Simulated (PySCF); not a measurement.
# How methods differ on the ionisation energy of Pa⁶⁹⁺

Pa⁶⁹⁺ [Ar] 3d4 [3d3/2^4, M_J = 0] → Pa⁷⁰⁺ [Ar] 3d3 [3d3/2^3, M_J = 3/2], as a difference of total energies. Calculation: PySCF 2.14, in an even-tempered Gaussian basis (15 s from 25 bohr⁻², ratio 2.8; 13 p from 32 bohr⁻², ratio 2.8; 8 d from 32 bohr⁻², ratio 2.8; 3 f from 100 bohr⁻², ratio 3); the two-component X2C-1e Hamiltonian. Correlated levels: [Ne] frozen; the 72 highest virtual spinors dropped. "Screened" scales the spin-orbit matrix elements by Boettger's factors to mimic the two-electron term; Breit and QED terms are absent.

```json
{"method": "GHF (spin-free)", "ionisation energy (eV)": "8316.0"}
{"method": "GMP2 (spin-free)", "ionisation energy (eV)": "8316.1"}
{"method": "GHF (screened spin-orbit)", "ionisation energy (eV)": "8418.8"}
{"method": "GMP2 (screened spin-orbit)", "ionisation energy (eV)": "8419.7"}
```

Breit and QED terms and the two-electron picture change are absent.

The spin-free rows relax to the high-spin LS determinant and lack the spin-orbit shift.

The labels give the starting determinants; with spin-orbit coupling the two ends relaxed to ⟨J²⟩ = 0.00, ⟨L²⟩ = 2.55, ⟨S²⟩ = 2.55 and ⟨J²⟩ = 3.75, ⟨L²⟩ = 7.52, ⟨S²⟩ = 2.13.

For comparison: 8410 ± 50 eV (theoretical estimate listed by NIST; NIST Atomic Spectra Database, ionization energies).
